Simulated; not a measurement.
Au6+, 73 electrons, occupied as [Xe] 4f14 5d5 (the NIST ground configuration).

Method: non-relativistic Kohn-Sham, PBE, spin-polarised, spherical densities, point nucleus; open shells are filled with parallel spins first (spin-orbit coupling, left out, can overturn this in heavy ions); relativity is left out, which matters for an element this heavy; computed with a radial shooting solver on a logarithmic mesh with Libxc functionals.

Energy parts (hartree):
total: -17859.9239
kinetic: 17855.7823
electron-nucleus: -42302.1460
Hartree: 6925.3630
exchange-correlation: -338.9232

Orbitals (lengths in bohr, moments of r in powers of bohr):
orbital  occ.  eigenvalue (hartree)      <r>
1s down     1             -2688.698  0.01916
1s up       1             -2688.698  0.01916
2s up       1             -451.4588  0.08072
2s down     1             -451.4379  0.08072
2p up       3             -434.1556  0.06821
2p down     3             -434.1397  0.06821
3s up       1             -108.1772   0.2037
3s down     1             -108.1690   0.2037
3p up       3             -100.0227   0.1941
3p down     3             -100.0143   0.1941
3d up       5             -84.81546   0.1695
3d down     5             -84.80149   0.1695
4s up       1             -25.40551   0.4486
4s down     1             -25.38994   0.4485
4p up       3             -21.88761   0.4527
4p down     3             -21.87083   0.4526
4d up       5             -15.42189   0.4607
4d down     5             -15.40129   0.4604
4f up       7              -6.75744   0.4857
4f down     7              -6.72991   0.4837
5s up       1              -6.32876    1.005
5s down     1              -6.17774   0.9998
5p up       3              -5.17796    1.075
5p down     3              -5.01720    1.071
5d up       5              -3.29768    1.285
5d down     0              -3.12865    1.290

The highest occupied level is 5d up at -89.734 eV. The density falls to 0.001 e/bohr^3 at r = 2.79 bohr. Summed over all electrons, <r^2> = 28.33 bohr^2, which gives a Langevin (diamagnetic) susceptibility term of -22.4 x 10^-6 cm^3/mol. Spin moment in Bohr magnetons: 5. The spin density at the nucleus is -4.703 e/bohr^3 (1s -0.081, 2s -0.516, 3s -0.391, 4s 0.583, 5s -4.298). Virial ratio -V/T = 2.00023. The electron density at the nucleus is 3.538e+05 e/bohr^3.

The run behind this took 0.4 s (wall time) on one thread (processor not recorded).
